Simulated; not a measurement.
Values are calculated unless marked as measured or tabulated.
Species: La+. Configuration: [Kr] 4d10 5s2 5p5.75 5d2 6p0.25 (fractional occupations, a model configuration). Code: a radial shooting solver on a logarithmic mesh with Libxc functionals. Model: Dirac Kohn-Sham, PBE, spin-unpolarised, spherical densities, finite nucleus; open shells fill j = l - 1/2 first; Fermi nuclear charge, rms radius 4.855 fm.

Unscreened Slater integrals over Kohn-Sham orbitals (hartree). Large and small components are both included. Empty in this configuration: 6s1/2.

F0(6p1/2,6p1/2): 0.17669
F0(6p1/2,5d3/2): 0.21175
G1(6p1/2,5d3/2): 0.049433
F0(6p1/2,5p3/2): 0.22299
G2(6p1/2,5p3/2): 0.012490
F0(6p1/2,5p1/2): 0.22387
G0(6p1/2,5p1/2): 0.0091751
F0(6p1/2,6s1/2): 0.19327
G1(6p1/2,6s1/2): 0.12343
F0(5d3/2,5d3/2): 0.32522
F2(5d3/2,5d3/2): 0.16660
F0(5d3/2,5p3/2): 0.38266
F2(5d3/2,5p3/2): 0.18043
G1(5d3/2,5p3/2): 0.20883
G3(5d3/2,5p3/2): 0.12847
F0(5d3/2,5p1/2): 0.38713
G1(5d3/2,5p1/2): 0.19770
F0(5d3/2,6s1/2): 0.25009
G2(5d3/2,6s1/2): 0.074747
F0(5p3/2,5p3/2): 0.49170
F2(5p3/2,5p3/2): 0.26513
F0(5p3/2,5p1/2): 0.50236
G2(5p3/2,5p1/2): 0.26927
F0(5p3/2,6s1/2): 0.26941
G1(5p3/2,6s1/2): 0.022239
F0(5p1/2,5p1/2): 0.51398
F0(5p1/2,6s1/2): 0.27082
G1(5p1/2,6s1/2): 0.019579
F0(6s1/2,6s1/2): 0.21807

Run time: the run behind this took 0.2 s on one thread of Arm Neoverse N1. The host was shared with other jobs.
